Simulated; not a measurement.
`OB(O)Cl` + `O=C/C=C\O` → `O[B-]1(Cl)OC=CC=[O+]1` + H₂O  (ligand exchange at a B–O bond)

Isolated molecules relaxed with PBE0-D4/def2-TZVP; ΔE leaves out vibrations. CCSD(T)/CBS is the MP2 limit (def2-TZVPP, def2-QZVPP) plus CCSD(T) − MP2 in def2-TZVPP, frozen cores. This one scheme is used for every species. Functionals use def2-TZVPP. Each species was taken in one conformer, which may not be the lowest.

CCSD(T)/CBS gives +0.5 kJ/mol.

(1) Another level gave +35.4 kJ/mol. Which?
A. BLYP/def2-TZVPP
B. PBE0/def2-TZVPP
C. r2SCAN-D4/def2-TZVPP
D. r2SCAN0-D4/def2-TZVPP

Largest T1 diagnostic among the species: 0.018.

## Answers

(1) A. BLYP 35.4, r2SCAN-D4 7.4, r2SCAN0-D4 1.6, PBE0 13.3 kJ/mol.

The D4 term adds −15.0 kJ/mol with B3LYP and −8.4 kJ/mol with PBE0; it sums over pairs of atoms, weighted by their polarisabilities, and B3LYP, whose exchange is more repulsive, gets the larger term. From r2SCAN to r2SCAN0 (25 % exact exchange), in def2-TZVPP and without D4, ΔE moves by −5.4 kJ/mol.

B3LYP here is the variant with VWN-RPA as its local correlation; programs differ in this.

CCSD(T)/CBS has its own doubt, a few kJ/mol and more with outer-core shells, so smaller differences from it don't rank the levels.

Wall times of runs on species here (3 to 12 atoms): CCSD(T)/def2-QZVPP single point, 1.4 s on 2 threads; PBE0-D4/def2-TZVP vibrational analysis (4 runs), 0.8 s to 4 min each on 2 to 8 threads. The processor was AMD EPYC 7B13 (where recorded). Some hosts were shared, so the times are rough. The program was a development build.
